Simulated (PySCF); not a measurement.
# Field gradients at the hydrogen positions

C5H7FSi.
Cartesian coordinates in Å at the GFN2-xTB level; atoms count from 1:
```xyz
14
C5H7FSi angstrom
C      3.2042   -0.1054    0.5806
C      2.0430   -0.1330    0.8931
Si     0.2534   -0.1585    1.3358
C     -0.8356   -1.1726    0.1274
C     -1.2787    0.1060   -0.6139
C     -0.7985    1.1664    0.3895
F     -0.1439    2.2269   -0.2142
H      4.2209   -0.0828    0.3106
H      0.0515   -0.2683    2.7802
H     -0.3456   -1.9007   -0.5142
H     -1.6757   -1.6738    0.6051
H     -2.3455    0.1503   -0.8313
H     -0.7317    0.2278   -1.5479
H     -1.6185    1.6171    0.9571
```

Level: PBE0/pcSseg-1 (PySCF, non-relativistic); Q(2H) = 0.00286 b; rigid geometry, the same for H and D, with no vibrational averaging.

Problem. Rank these positions by the coupling χzz of a deuteron there, largest first.
A. H12 (methylene hydrogen)
B. H9 (Si–H hydrogen)
C. H14 (methine hydrogen)
D. H8 (alkyne hydrogen)
E. H10 (methylene hydrogen)

Solution. D (260 kHz), E (216 kHz), A (209 kHz), C (199 kHz), B (109 kHz).

Problem. Tabulate Vzz, the asymmetry η and χzz = 234.96 MHz × Q × Vzz for every hydrogen position.

Solution. 
| atom | bonded to | bond length (Å) | Vzz (au) | η | χzz (kHz) |
| --- | --- | --- | --- | --- | --- |
| H8 | C1 | 1.052 | 0.3867 | 0.00 | 260 |
| H9 | Si3 | 1.463 | 0.1616 | 0.01 | 109 |
| H10 | C4 | 1.087 | 0.3219 | 0.04 | 216 |
| H11 | C4 | 1.089 | 0.3192 | 0.03 | 214 |
| H12 | C5 | 1.090 | 0.3107 | 0.01 | 209 |
| H13 | C5 | 1.089 | 0.3080 | 0.01 | 207 |
| H14 | C6 | 1.094 | 0.2962 | 0.10 | 199 |

Problem. Average by the element that carries the hydrogen.

Solution. on C: 218 kHz over 6 positions, mean bond length 1.084 Å; on Si: 109 kHz over 1 position, mean bond length 1.463 Å.

Problem. How does χzz go with the bond length over the 6 C–H bonds?

Solution. A straight-line fit has a slope of -13.7 kHz for each 0.01 Å, with a correlation coefficient of -0.99, over lengths from 1.052 to 1.094 Å. The longer bonds have the smaller couplings here.

Geometry: GFN2-xTB, one conformer, isolated molecule. GFN2-xTB bond lengths can be off by several hundredths of an ångström, more for odd bonds, and the gradients follow them. With so small a basis the couplings can be 20 % off.

The PBE0/pcSseg-1 NMR shielding run behind this (14 atoms in its input) needed 43 s of wall time on one thread of Arm Neoverse N1, with a peak memory of 0.74 GiB. The host was shared, so the time is rough.
